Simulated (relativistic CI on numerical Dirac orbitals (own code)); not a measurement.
## Sensitivity of the levels of Mt XXXV to α and to the nuclear radius

Computed by Dirac-Coulomb-Breit CI, orbitals from a KLI potential per configuration, derivatives by finite differences, unscaled Slater integrals, QED left out (own radial code, finite nucleus).

Configurations in the expansion (outside the closed core [Kr] 4d10 4f14): 5s²5p⁶5d⁷, 5s²5p⁶5d⁶5f, 5s²5p⁵5d⁸, 5s²5p⁴5d⁹, 5s²5p⁶5d⁶6s, 5s5p⁶5d⁸, 5s²5p⁶5d⁵6s², 5p⁶5d⁹. Levels of other configurations are missing.

With x = (α/α₀)² − 1 an excitation energy changes as ω = ω₀ + qx; K = 2q/ω₀ is the relative enhancement. Terms are leading LS components, so labels can repeat. The field-shift factor is F = δν/δ⟨r²⟩ for the transition from the lowest level.

Lowest level 5s²5p⁶5d⁷ ⁴F9/2.

| Level | ω₀ (cm⁻¹) | q (cm⁻¹) | K | F (GHz/fm²) |
| --- | --- | --- | --- | --- |
| 5s²5p⁶5d⁷ ²P3/2 | 28496 | 723.7 | 0.0508 | -0.574 |
| 5s²5p⁶5d⁷ ²D5/2 | 47998 | 3922 | 0.163 | 3.5 |
| 5s²5p⁶5d⁷ ⁴F7/2 | 247433 | 262400 | 2.12 | 83.9 |
| 5s²5p⁶5d⁷ ⁴F9/2 | 267019 | 259800 | 1.95 | 84.2 |
| 5s²5p⁶5d⁷ ⁴P3/2 | 270332 | 262400 | 1.94 | 87.7 |
| 5s²5p⁶5d⁷ ⁴P5/2 | 277071 | 264600 | 1.91 | 88.4 |
| 5s²5p⁶5d⁷ ²P1/2 | 279375 | 262700 | 1.88 | 81.8 |
| 5s²5p⁶5d⁷ ²H11/2 | 291183 | 260000 | 1.79 | 86.9 |
| 5s²5p⁶5d⁷ ²F7/2 | 305619 | 263200 | 1.72 | 89.5 |
| 5s²5p⁶5d⁷ ²F5/2 | 313240 | 258800 | 1.65 | 90.9 |
| 5s²5p⁶5d⁷ ²D3/2 | 358379 | 262500 | 1.46 | 92.8 |
| 5s²5p⁶5d⁷ ⁴F5/2 | 513834 | 523100 | 2.04 | 168 |
| 5s²5p⁶5d⁷ ⁴P3/2 | 523299 | 525100 | 2.01 | 167 |
| 5s²5p⁶5d⁷ ⁴P1/2 | 538196 | 525800 | 1.95 | 165 |
| 5s²5p⁶5d⁷ ²H9/2 | 541348 | 522600 | 1.93 | 172 |
| 5s²5p⁶5d⁷ ²G7/2 | 546113 | 520600 | 1.91 | 170 |
| 5s²5p⁶5d⁷ ²D5/2 | 606707 | 524500 | 1.73 | 173 |
| 5s²5p⁶5d⁷ ²D3/2 | 798047 | 787400 | 1.97 | 250 |
| 5s²5p⁵5d⁸ ⁴F°9/2 | 1506209 | 122500 | 0.163 | 240 |
| 5s²5p⁵5d⁸ ⁴G°11/2 | 1511096 | 334500 | 0.443 | 279 |
| 5s²5p⁶5d⁶5f ⁴F°7/2 | 1518593 | 69130 | 0.091 | 233 |
| 5s²5p⁵5d⁸ ²D°5/2 | 1519336 | 276300 | 0.364 | 269 |
| 5s²5p⁵5d⁸ ²P°1/2 | 1526088 | 202200 | 0.265 | 255 |

At this charge energies of transitions that change n are usually good to better than 1 %, and those within a shell (Δn = 0) to a few per cent. Terms inside the open d or f shell come out 10 to 20 % too wide with unscaled integrals.
